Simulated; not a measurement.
Two isomers of C2H6GeSe: A = `[CH3][GeH2][CH]=[Se]`, B = `C[C]([GeH3])=[Se]`.

Isolated molecules relaxed with PBE0-D4/def2-TZVP; ΔE leaves out vibrations. CCSD(T)/CBS is the MP2 limit (def2-TZVPP, def2-QZVPP) plus CCSD(T) − MP2 in def2-TZVPP, frozen cores. Functionals use def2-TZVPP. For Ge, Se outer-core shells are correlated without core-valence functions, which leaves a few kJ/mol of doubt a bond. Scalar relativity is left out up to krypton. One conformer a species, not always the lowest.

(1) Which isomer does CCSD(T)/CBS put lower? Give the gap. (Best estimate.)

(2) Give E(B) − E(A) in kcal/mol with CCSD(T)/def2-TZVPP, B2PLYP, CCSD/def2-TZVPP, r2SCAN-D4, MP2/def2-TZVPP, PBE-D4, HF/def2-TZVPP. (An estimate is asked.)

Largest T1 diagnostic: 0.014.

Results:

(1) The calculation gave: A, by 3.8 kcal/mol.

(2) Computed: CCSD(T)/def2-TZVPP 4.4, B2PLYP 3.4, CCSD/def2-TZVPP 4.5, r2SCAN-D4 2.4, MP2/def2-TZVPP 4.0, PBE-D4 2.0, HF/def2-TZVPP 3.6. None reverses the order clearly.

Wall-clock times of runs on species here: CCSD(T)/def2-TZVPP single point (2 runs), 7.5 s to 4.6 min each. They ran on 2 to 4 threads of AMD EPYC 7R13 or Arm Neoverse V1, plus one NVIDIA H100 GPU for one of the runs. Shared hosts and GPUs; development build.
